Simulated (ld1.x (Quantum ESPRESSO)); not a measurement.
## tungsten (W): excitation energies, all-electron against ultrasoft

```
Element                 : W
Generator               : ld1.x (Quantum ESPRESSO) 7.5
Type                    : ultrasoft
Functional              : LDA (PZ)
Relativity              : scalar-relativistic
Frozen core             : [Xe] 4f14
Valence charge          : 6
Reference configuration : 5d4 6s2 6p0
Partial waves           : 6s (bound): rcut 2.55, rcutus 2.75 bohr; 6s channel at 1.65 Ry: rcut 2.55, rcutus 2.75 bohr; 6p (bound, empty): rcut 2.65, rcutus 3.15 bohr; 6p channel at 3.85 Ry: rcut 2.65, rcutus 3.15 bohr; 5d (bound): rcut 1.70, rcutus 2.40 bohr; 5d channel at 0.85 Ry: rcut 1.70, rcutus 2.40 bohr
Local potential         : all-electron potential smoothed inside 2.95 bohr (lloc = -1)
Core correction         : Bessel-smoothed model core inside 2.05 bohr
Augmentation charge     : built from norm-conserving waves at rcut, not smoothed further
```

Energies are relative to the spin-unpolarised reference configuration 5d4 6s2 6p0; without spin polarisation the order of configurations can differ from experiment. Not all tests gave a result: test run stopped at test 8 of 9 (negative rho). The frozen-core shift is the all-electron ΔE with the core orbitals held at their reference shape minus the fully relaxed ΔE.

Its overlap operator is not positive definite in a basis up to 400 Ry (lowest eigenvalue p -0.29), so the file is unfit for use: the generalised eigenproblem breaks down once the basis is large enough, and its test numbers describe a broken file.

| valence configuration | charge | ΔE all-electron (eV) | error AE − PS (meV) | frozen-core shift (meV) |
| --- | --- | --- | --- | --- |
| 5d4 6s1 6p0 | +1 | 9.133 | +22 | +3.9 |
| 5d4 6s0 6p0 | +2 | 25.160 | -39 | +17 |
| 5d3 6s0 6p0 | +3 | 50.865 | -113 | +181 |
| 5d3 6s2 6p0 | +1 | 9.059 | +232 | +42 |
| 5d4.5 6s1.5 6p0 | 0 | 0.697 | -12 | +7.8 |
| 5d4 6s0 6p2 | 0 | 9.438 | -17 | +4.8 |
| 5d4 6s1 6p1 | 0 | 4.574 | +2.8 | +1.7 |

A Bessel basis up to 400 Ry misses an occupied level by 0.11 Ry, so cutoffs and ghosts were not judged.

The run behind this needed 3.7 s of wall time on one thread (processor not recorded).
